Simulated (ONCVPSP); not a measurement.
# thulium: ONCV pseudisation with PBE, scalar-relativistic reference atom.

thulium, optimised norm-conserving Vanderbilt (ONCV), made with ONCVPSP 4.0.1 (PBE, scalar-relativistic). Core [Kr] 4d10, reference 4f13 5s2 5p6 6s2. Waves: 5s+6s: rc 2.25 bohr, ncon 4, nbas 8, qcut 4.7 1/bohr, 2 projectors; 5p: rc 1.45 bohr, ncon 3, nbas 7, qcut 5.4 1/bohr, 2 projectors, debl 1.5 Ha; d scattering state at 0.03 Ha: rc 1.90 bohr, ncon 4, nbas 7, qcut 4.8 1/bohr, 2 projectors, debl 1.8 Ha; 4f: rc 1.30 bohr, ncon 5, nbas 9, qcut 12.8 1/bohr, local. Local part: the f channel. Core correction: Teter function, fcfact 1.5, rcfact 1.55.

In the d channel the program set the typed energies aside and used 0.050, 1.850 Ha.

All-electron outer shells of the reference configuration (PBE, scalar-relativistic, ld1.x):

```csv
shell,level (eV),outermost node (bohr),outermost maximum (bohr)
5s,-53.37,0.59,1.10
5p,-26.90,0.63,1.26
6s,-3.87,1.49,3.33
4f,-3.09,–,0.50
```

Q: Does the generator finish with these settings?

A: Yes, a potential is produced and its reference levels are reproduced.

Q: Estimate the cutoffs (Ha) at which the residual kinetic energy of the hardest occupied pseudo-wave falls to 1 and 0.1 mHa per electron.

A: 79 Ha and 192 Ha.

Q: Does the potential have ghost states?

A: Ghosts flagged at negative energy: s at -280.4 eV; GHOST(+) flagged for p at 31.6 eV, d at 210.8 eV. A true bound ghost makes a file unfit for plane-wave use.

Q: Which valence shell sets the plane-wave cutoff?

A: 4f: 79 Ha for 1 mHa per electron, against 30 Ha for 5p.

Tests left out (the all-electron energies of this program are off by 10 to 40 meV for near-neutral 4f atoms).

Time and hardware: the ONCVPSP run behind this took 3.9 s on one thread (processor not recorded).
